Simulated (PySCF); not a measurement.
# A survey of ³³S NMR shifts

All values are calculated (PySCF): PBE0/pcSseg-1 with gauge-including orbitals, geometry from GFN2-xTB. Isolated molecule, single conformer, relativity neglected, one averaged value for each set of equivalent atoms.

Shieldings were converted by a linear fit to measured shifts: ³³S (scatter 33.3 ppm rms vs sulfate, solution or neat liquid). Occasional misses reach two or three times the rms, and more in compound classes unlike the fitted ones.

(1) Give the ³³S shifts of `COc1nncs1`, `O=S(=O)(F)F`.

(2) Match the shifts -26, -73, -136, -258 ppm to `Cl/C=C/C[SiH2]c1cccs1`, `F[C@@H]1SC[C@H]1C(F)(F)F`, `O=C(O)c1cc2ccccc2s1`, `O=S(=O)(F)F`.

Answers

(1) 
| compound | environment | δ (ppm) |
| --- | --- | --- |
| COc1nncs1 | aromatic ring sulfur | -109 |
| O=S(=O)(F)F | sulfonyl sulfur | -26 |

(2) -26: O=S(=O)(F)F (sulfonyl sulfur); -73: Cl/C=C/C[SiH2]c1cccs1 (aromatic ring sulfur); -136: O=C(O)c1cc2ccccc2s1 (aromatic ring sulfur); -258: F[C@@H]1SC[C@H]1C(F)(F)F (sulfide sulfur).

Cost: 6 timed runs behind this (PBE0/pcSseg-1 NMR shielding; inputs of 5 to 19 atoms) needed 7.3 to 61 s of wall time each (median 28 s), on one thread of various AMD EPYC, Arm Neoverse and Intel Xeon processors (where recorded). Some hosts were shared with other jobs, which can slow a run.
